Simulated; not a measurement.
The numbers below are computed, except where a source is named.
Problem. Coherent X-ray form factor from a spherical all-electron density. Code: a radial shooting solver on a logarithmic mesh with Libxc functionals. Model: Dirac Kohn-Sham, PBE, spin-unpolarised, spherical densities, point nucleus.

sin(theta)/lambda (1/angstrom)  f0 (electrons)
0.05                                    86.055
0.1                                     83.437
0.15                                    79.683
0.2                                     75.415
0.25                                    71.126
0.3                                     67.096
0.4                                     60.094
0.5                                     54.237
0.6                                     49.150
0.8                                     40.784
1                                       34.421
1.25                                    28.285
1.5                                     23.464
2                                       17.167

The species is in the configuration that NIST lists as its ground one. Which atom or ion scatters so?

Solution. The thorium ion Th3+, [Rn] 5f1. Extrapolating in s^2 from the first two rows gives f0(0) = 86.9, near the electron count 87; among species with that count, the fall with angle is slower the higher Z, and the table is that of Z = 90; from so few rows the species is fixed only to a neighbour or two.

The calculation behind this took 0.16 s of wall time on one thread (processor not recorded).
